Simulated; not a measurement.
Values are calculated unless marked as measured or tabulated.
Q: Coulomb parameter of the 4d shell of neutral technetium in the model configuration [Kr] 4d4 5s2 5p1, as a second difference U = [E(n + 0.25) + E(n - 0.25) - 2 E(n)] / (0.25)^2 with all orbitals relaxed. "Bare": the charge of the atom changes with n. "Screened": the 5p shell takes up the change at fixed total charge, which measures U(4d,4d) + U(5p,5p) - 2 U(4d,5p). Level of theory: scalar-relativistic Kohn-Sham, BLYP, spin-unpolarised, spherical densities, finite nucleus; Fermi nuclear charge, rms radius 4.4112 fm (a radial shooting solver on a logarithmic mesh with Libxc functionals). Estimate both.

A: U(bare) = 9.471 eV, U(screened by 5p) = 2.857 eV, against the Slater integral F0(4d,4d) = 15.314 eV with frozen orbitals. The step up makes a negative ion, whose loosely bound charge lowers the bare value.

Run times: 5 timed runs behind this took 0.1 to 0.15 s of wall time each (median 0.11 s), on one thread (processor not recorded).
